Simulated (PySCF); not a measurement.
Compound: CH9GeNSi.
Z-matrix (Å and degrees, PBE0-D3(BJ)/def2-SVP geometry), rows numbered from 1:
```
N 
Ge  1  1.8418
C   2  1.9520  1  105.82
Si  3  1.8852  2  112.46  1    36.55
H   1  1.0167  2  115.34  3    71.37
H   1  1.0163  2  114.96  3  -161.41
H   2  1.5514  1  114.57  3  -122.03
H   2  1.5406  1  105.52  3   117.75
H   3  1.1026  2  109.35  1   -84.80
H   3  1.1022  2  108.94  1   158.83
H   4  1.4944  3  111.05  2    46.68
H   4  1.4988  3  109.72  2   165.74
H   4  1.4929  3  111.08  2   -75.28
```

Level: PBE0/pcSseg-1 in PySCF, non-relativistic, on one gas-phase PBE0-D3(BJ)/def2-SVP geometry that isn't relaxed in the solvent. The solvent is an IEF-PCM continuum (cavity from Bondi-type radii × 1.2). Only the electrostatic response of the medium enters. Spin–orbit coupling is left out although an atom past zinc is present.

| run | E − E(gas) (kJ/mol) | HOMO (eV) | HOMO–LUMO gap (eV) | dipole (D) |
| --- | --- | --- | --- | --- |
| gas | 0.00 | -7.24 | 7.99 | 1.63 |
| P | -10.43 | -7.16 | 8.07 | 1.93 |
| Q | -14.95 | -7.17 | 8.11 | 2.06 |

Question: The runs were made in acetonitrile and chloroform. Which run belongs to which solvent?

Answer: P = chloroform, Q = acetonitrile. The dielectric constants are 4.711 (chloroform), 35.69 (acetonitrile), and the energy falls further as ε rises. In this model the ground state sees the solvent through ε alone.

Question: How constant is the ratio of the lowering to (ε − 1)/(2ε + 1)?

Answer: 
```json
{"solvent": "chloroform", "(ε − 1)/(2ε + 1)": "0.356", "E − E(gas) (kJ/mol)": "-10.43", "ratio (kJ/mol)": "-29.3", "polarisation term (kJ/mol)": "-11.27"}
{"solvent": "acetonitrile", "(ε − 1)/(2ε + 1)": "0.479", "E − E(gas) (kJ/mol)": "-14.95", "ratio (kJ/mol)": "-31.2", "polarisation term (kJ/mol)": "-16.76"}
```

The ratio changes by +6.5 % in size from chloroform to acetonitrile. The polarisation term is half the interaction of the solute with the induced surface charges.

On one thread, Arm Neoverse N1 (aarch64), no GPU, shared host with 64 logical CPUs at a one-minute load of 60, this took 28 s of wall time and 1.1 GiB of memory at its peak. This is the whole shielding run at PBE0/pcSseg-1 in acetonitrile, SCF included.
